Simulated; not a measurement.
Cd4+, 44 electrons, occupied as [Ar] 3d10 4s1.5 4p6 4d8 4f0.5 (fractional occupations, a model configuration).

Calculated with a radial shooting solver on a logarithmic mesh with Libxc functionals: Dirac Kohn-Sham, LDA (Slater exchange, Perdew-Wang correlation), spin-unpolarised, spherical densities, point nucleus; open shells fill j = l - 1/2 first.

Energy parts (hartree):
part                        energy
total                  -5583.99551
kinetic                 5854.19991
electron-nucleus      -13457.86210
Hartree                 2167.11587
exchange-correlation    -147.44919

Orbitals (lengths in bohr, moments of r in powers of bohr):
| orbital | occ. | eigenvalue (hartree) | <r> | small-component weight |
|---|---|---|---|---|
| 1s1/2 | 2 | -975.3202 | 0.03042 | 3.09e-02 |
| 2s1/2 | 2 | -146.7312 | 0.1314 | 6.50e-03 |
| 2p1/2 | 2 | -136.8367 | 0.1113 | 6.52e-03 |
| 2p3/2 | 4 | -129.7737 | 0.1164 | 6.25e-03 |
| 3s1/2 | 2 | -29.15881 | 0.3585 | 1.84e-03 |
| 3p1/2 | 2 | -25.18875 | 0.3497 | 1.79e-03 |
| 3p3/2 | 4 | -23.92604 | 0.3607 | 1.72e-03 |
| 3d3/2 | 4 | -16.87432 | 0.3326 | 1.60e-03 |
| 3d5/2 | 6 | -16.61728 | 0.3361 | 1.58e-03 |
| 4s1/2 | 1.5 | -6.03033 | 0.8669 | 4.96e-04 |
| 4p1/2 | 2 | -4.73296 | 0.9177 | 4.42e-04 |
| 4p3/2 | 4 | -4.50540 | 0.9458 | 4.20e-04 |
| 4d3/2 | 4 | -2.46699 | 1.127 | 2.96e-04 |
| 4d5/2 | 4 | -2.43493 | 1.138 | 2.91e-04 |
| 4f5/2 | 0.5 | -0.73192 | 2.657 | 5.44e-05 |
| 4f7/2 | 0 | -0.73142 | 2.661 | 5.41e-05 |

The highest occupied level is 4f5/2 at -19.917 eV. The density falls to 0.001 e/bohr^3 at r = 3.32 bohr.

Timing: the calculation behind this took 0.12 s (wall time) on one thread (processor not recorded).
